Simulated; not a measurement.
Am VII, 89 electrons, occupied as [Xe] 4f14 5d10 5f(5/2: 4, 7/2: 0) 6s1 6p6 (not the ground configuration).

Method: Dirac Kohn-Sham, PBE, spin-unpolarised, spherical densities, finite nucleus; Fermi nuclear charge, rms radius 5.9048 fm; computed with a radial shooting solver on a logarithmic mesh with Libxc functionals.

Energy parts (eV):
| part | energy |
|---|---|
| total | -829598.36 |
| kinetic | 1032685.11 |
| electron-nucleus | -2149537.04 |
| Hartree | 300999.92 |
| exchange-correlation | -13746.35 |

Orbitals (lengths in bohr, moments of r in powers of bohr):
| orbital | occ. | eigenvalue (eV) | <r> |
|---|---|---|---|
| 1s1/2 | 2 | -125157.7 | 0.01302 |
| 2s1/2 | 2 | -23729.45 | 0.05380 |
| 2p1/2 | 2 | -22938.69 | 0.04333 |
| 2p3/2 | 4 | -18444.73 | 0.05398 |
| 3s1/2 | 2 | -6111.988 | 0.1402 |
| 3p1/2 | 2 | -5745.132 | 0.1314 |
| 3p3/2 | 4 | -4700.977 | 0.1505 |
| 3d3/2 | 4 | -4115.635 | 0.1295 |
| 3d5/2 | 6 | -3907.626 | 0.1351 |
| 4s1/2 | 2 | -1645.407 | 0.3039 |
| 4p1/2 | 2 | -1477.121 | 0.3015 |
| 4p3/2 | 4 | -1200.394 | 0.3387 |
| 4d3/2 | 4 | -931.5806 | 0.3341 |
| 4d5/2 | 6 | -881.2050 | 0.3450 |
| 4f5/2 | 6 | -527.4916 | 0.3312 |
| 4f7/2 | 8 | -513.9949 | 0.3365 |
| 5s1/2 | 2 | -431.2247 | 0.6260 |
| 5p1/2 | 2 | -363.9297 | 0.6479 |
| 5p3/2 | 4 | -295.4598 | 0.7258 |
| 5d3/2 | 4 | -195.9555 | 0.8001 |
| 5d5/2 | 6 | -185.5779 | 0.8262 |
| 5f5/2 | 4 | -77.5774 | 1.103 |
| 5f7/2 | 0 | -76.0266 | 1.123 |
| 6s1/2 | 1 | -122.5951 | 1.317 |
| 6p1/2 | 2 | -101.0114 | 1.428 |
| 6p3/2 | 4 | -87.1084 | 1.599 |

The highest occupied level is 5f5/2 at -77.577 eV. The electron density at the nucleus is 7.881e+06 e/bohr^3. Summed over all electrons, <r^2> = 39.78 bohr^2, which gives a Langevin (diamagnetic) susceptibility term of -31.5 x 10^-6 cm^3/mol.

Timing: the run behind this took 0.24 s on one thread (processor not recorded).
